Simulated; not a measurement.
Species: Sc V. Configuration: [He] 2s2 2p5 3s2 3p5 3d1 (not the ground configuration). All-electron calculation, non-relativistic Kohn-Sham, BLYP, spin-polarised, spherical densities, point nucleus; open shells are filled with parallel spins first. Program: a radial shooting solver on a logarithmic mesh with Libxc functionals.

Unscreened Slater integrals over Kohn-Sham orbitals (hartree). They are taken over the spin-up orbitals.

integral      value
F0(3d,3d)   0.81845
F2(3d,3d)   0.39721
F4(3d,3d)   0.25110
F0(3d,3p)   0.83915
F2(3d,3p)   0.40993
G1(3d,3p)   0.50207
G3(3d,3p)   0.31100
F0(3d,3s)   0.85375
G2(3d,3s)   0.38748
F0(3d,2p)    1.1022
F2(3d,2p)   0.22532
G1(3d,2p)   0.16940
G3(3d,2p)  0.096203
F0(3p,3p)   0.86755
F2(3p,3p)   0.43902
F0(3p,3s)   0.88227
G1(3p,3s)   0.58815
F0(3p,2p)    1.1711
F2(3p,2p)   0.23888
G0(3p,2p)  0.094185
G2(3p,2p)  0.098554
F0(3s,3s)   0.89840
F0(3s,2p)    1.1903
G1(3s,2p)   0.10061
F0(2p,2p)    3.0399
F2(2p,2p)    1.4305

Derived for the open shells (J is the average intra-shell exchange parameter used in DFT+U). 2p: J = F2/5 = 0.2861 hartree. 3p: J = F2/5 = 0.08780 hartree. 3d: Racah B = F2/49 - 5 F4/441 = 0.005259 hartree, C = 35 F4/441 = 0.01993 hartree, C/B = 3.79, F4/F2 = 0.632, J = (F2 + F4)/14 = 0.04631 hartree.

The run behind this took 0.13 s of wall time on one thread (processor not recorded).
